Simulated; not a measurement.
Basis sets compared for NiI2(py)2 (C10H10I2N2Ni). Total charge 0; singlet. Geometry PBE-D4/def2-SVP. The program on 2 threads of AMD EPYC 7R13 on a shared host and a share (18 GiB) of an NVIDIA H100 80GB HBM3; times are rough, and most runs start from earlier orbitals.

```csv
atom,x (Å),y (Å),z (Å)
C1,-1.235,0.585,-1.009
C2,-1.669,0.180,-2.274
C3,-0.882,0.483,-3.395
C4,0.311,1.195,-3.198
C5,0.667,1.592,-1.906
C6,1.146,-0.954,0.815
C7,1.154,-2.310,1.153
C8,0.331,-2.757,2.197
C9,-0.463,-1.816,2.870
C10,-0.397,-0.471,2.496
I11,0.415,4.206,0.238
I12,1.197,2.426,3.256
N13,-0.090,1.283,-0.823
N14,0.389,-0.045,1.475
Ni15,0.433,1.783,0.939
H16,-1.818,0.354,-0.105
H17,-2.618,-0.368,-2.371
H18,-1.194,0.173,-4.403
H19,0.965,1.459,-4.041
H20,1.567,2.192,-1.710
H21,1.768,-0.568,-0.006
H22,1.803,-3.002,0.598
H23,0.311,-3.819,2.484
H24,-1.125,-2.111,3.696
H25,-0.962,0.309,3.025
```

In the def2 sets I takes a core potential; there is no spin–orbit coupling. Single mean-field runs in def2-TZVP are fitted with def2-universal-jkfit. The restricted singlet is unstable towards broken spin symmetry in Hartree–Fock (as tested in another run); at PBE-D4/def2-SVP, PBE0-D4/def2-SVP, PBE0-D4/def2-TZVP this wasn't settled. No other spin state of charge 0 was run. Another isomer (singlet) lies 0.51 eV lower at PBE0-D4/def2-TZVP; other spin states weren't run for this one.

Binding counts from free atoms (C triplet, I doublet, N quartet, Ni triplet, H doublet) in the same basis, without a counterpoise term.

```tsv
level	functions	energy (Eh)	HOMO (eV)	LUMO (eV)	binding per atom (eV)	wall time
PBE-D4/def2-SVP	301	-2599.0520	-4.30	-2.96	4.92	4.3 s
PBE0-D4/def2-SVP	301	-2599.1128	-5.12	-2.07	4.75	6 s
```

(1) Estimate the rows for PBE-D4/def2-TZVP (with forces), PBE0-D4/def2-TZVP.

Answers

(1) 
| level | functions | energy (Eh) | HOMO (eV) | LUMO (eV) | binding per atom (eV) | wall time |
| --- | --- | --- | --- | --- | --- | --- |
| PBE-D4/def2-TZVP (with forces) | 577 | -2599.8203 | -4.52 | -3.14 | 4.82 | 4.3 s |
| PBE0-D4/def2-TZVP | 577 | -2599.8652 | -5.31 | -2.11 | 4.67 | 3.6 s |
